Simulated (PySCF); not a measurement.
Structure from NMR data

Molecular formula: C₅H₁₃FSi₂. Simulated spectra:

¹H NMR (500 MHz, computed): δ 5.27 (m, 2H), 4.21 (s, 3H), 3.91 (t, 3H), 1.92 (q, 2H), 1.73 (s, 3H).

¹³C{¹H} NMR (computed): δ 153.5 (C), 130.1 (C), 87.5 (CH2), 27.0 (CH2), 22.5 (CH3).

PySCF 2.14.0 with density-fitted response routines calculation with geometry: GFN2-xTB and shielding tensors at PBE0/pcSseg-1 (GIAO); in vacuum, one conformer, non-relativistic, equivalent nuclei averaged.

Referencing at the same level of theory: TMS for ¹H (31.72 ppm) and ¹³C (186.93 ppm).

**Question.** Which of these isomers gave the spectra?
A. C[Si@@H]([SiH3])[C@H]1C[C@H](F)C1
B. C/C(C[SiH3])=C(/[SiH3])CF
C. C[C@@H](F)/C=C\C([SiH3])[SiH3]

**Answer.** B. 

The formula gives 1 degree of unsaturation (no ring in the answer). 5 carbon signals for 5 carbons: no two carbons are equivalent. Carbon types of the structure: 2 × C, 2 × CH2, 1 × CH3, leaving 6 H on heteroatoms. δC 153.5, 130.1: fully substituted alkene carbon; an sp2 carbon of a C=C bond. δC 87.5: allylic sp3 CH2 bonded to F; the inductive effect lowers its shielding. δC 22.5: allylic methyl carbon; saturated and bonded to C and H only. δH 1.92: hydrogen on an allylic sp3 CH2 bonded to Si; allylic position. δH 1.73: hydrogen on an allylic methyl carbon; allylic position.

The others: C[C@@H](F)/C=C\C([SiH3])[SiH3] would give 7 signals for carbon-bound and other non-exchanging H, not 5; C[Si@@H]([SiH3])[C@H]1C[C@H](F)C1 would give 9 signals for carbon-bound and other non-exchanging H, not 5.

Splittings by ¹⁹F in the carbon and heteronuclear signals aren't shown, as no couplings were computed. Shifts are as computed. Against solution values, carbons near 30 ppm lie about +3 ppm off and those near 130 ppm about +5 ppm. Of 1309 compounds with measured shifts, 239 miss one by over three times the rms of a fit or turn the order of signals round; such compounds aren't used in these exercises. Multiplicities follow the n + 1 count of equivalent neighbours, as no J values were calculated; m marks all less simple cases, F and P coupling included.

Run times: 3 timed runs behind this (PBE0/pcSseg-1 NMR shielding; inputs of 21 atoms) took 96 s to 2.1 min of wall time each, on one thread of Arm Neoverse N1 or Intel Xeon at 2.5 GHz. The hosts were shared, so the times are rough.
